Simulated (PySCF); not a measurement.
Species: Cu(hfac)(C2H4), C7H5CuF6O2 (singlet state).
SMILES: `FC(F)(F)C1=CC(=[O]->[Cu]2(<-[CH2]=[CH2]->2)[O]1)C(F)(F)F`

The closed-shell ground state was solved at several levels (PySCF, density fitting, gas phase, non-relativistic). Isolated species at its PBE0-D3(BJ)/def2-SVP geometry, gas phase.

| level | basis functions | total energy (Eh) | HOMO (eV) | LUMO (eV) | gap (eV) | dipole (D) |
| --- | --- | --- | --- | --- | --- | --- |
| PBE/pcSseg-1 (pcSseg-2 on Cu) | 353 | -2658.5460 | -6.11 | -3.08 | 3.03 | 3.60 |
| B3LYP/pcSseg-1 (pcSseg-2 on Cu) | 353 | -2659.8534 | -7.23 | -2.43 | 4.80 | 3.96 |
| CAM-B3LYP/def2-SVPD | 398 | -2658.6925 | -8.80 | -1.31 | 7.49 | 4.16 |

What might PBE0/pcSseg-1 (pcSseg-2 on Cu) (353 basis functions) give for the same quantities?

Total energy -2658.5168 Eh, HOMO -7.46 eV, LUMO -2.25 eV, gap 5.21 eV, dipole 4.00 D.

Over all these levels, which gives the widest orbital gap and which the narrowest?

CAM-B3LYP/def2-SVPD (range-separated hybrid) has the widest, 7.49 eV, and PBE/pcSseg-1 (pcSseg-2 on Cu) (GGA) the narrowest, 3.03 eV. Functional and basis both differ between the two, so the spread mixes both effects.

In the pcSseg-1 (pcSseg-2 on Cu) basis, how does the gap go with the fixed share of exact exchange?

PBE (0 %) 3.03 eV; B3LYP (20 %) 4.80 eV; PBE0 (25 %) 5.21 eV. Each rise in the share widens the gap here.

How far do the dipole and the HOMO energy spread over the levels?

The dipole runs from 3.60 to 4.16 D (mean 3.93 D) and the HOMO from -8.80 to -6.11 eV.

Wall times with 21 atoms in the input: B3LYP/pcSseg-1 Cu:pcSseg-2 NMR shielding, 74 s; PBE/pcSseg-1 Cu:pcSseg-2 NMR shielding, 96 s; PBE0/pcSseg-1 Cu:pcSseg-2 NMR shielding, 99 s; TDDFT CAM-B3LYP/def2-SVPD, 3.4 min. They ran on 2 threads of Intel Xeon 6975P-C. Each time covers all that its run computed. The hosts were shared with other jobs, which can slow a run.
